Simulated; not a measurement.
Species: Po VI. Configuration: [Kr] 4d10 4f14 5s2 5p5 5d10 6s2 (not the ground configuration). All-electron calculation, scalar-relativistic Kohn-Sham, BLYP, spin-polarised, spherical densities, finite nucleus; open shells are filled with parallel spins first (spin-orbit coupling, left out, can overturn this in heavy ions); Fermi nuclear charge, rms radius 5.5628 fm. Program: a radial shooting solver on a logarithmic mesh with Libxc functionals.

Unscreened Slater integrals over Kohn-Sham orbitals (eV). They are taken over the spin-up orbitals.

\begin{tabular}{lr}
integral & value \\ \hline
F0(6s,6s) & 13.546 \\
F0(6s,5d) & 15.807 \\
G2(6s,5d) & 3.1590 \\
F0(6s,5p) & 16.405 \\
G1(6s,5p) & 1.4428 \\
F0(5d,5d) & 21.826 \\
F2(5d,5d) & 11.568 \\
F4(5d,5d) & 7.8130 \\
F0(5d,5p) & 23.897 \\
F2(5d,5p) & 12.336 \\
G1(5d,5p) & 15.196 \\
G3(5d,5p) & 9.5292 \\
F0(5p,5p) & 26.862 \\
F2(5p,5p) & 14.526 \\
\end{tabular}

Derived for the open shells (J is the average intra-shell exchange parameter used in DFT+U). 5p: J = F2/5 = 2.905 eV.

Time and hardware: the run behind this took 0.37 s (wall time) on one thread (processor not recorded).
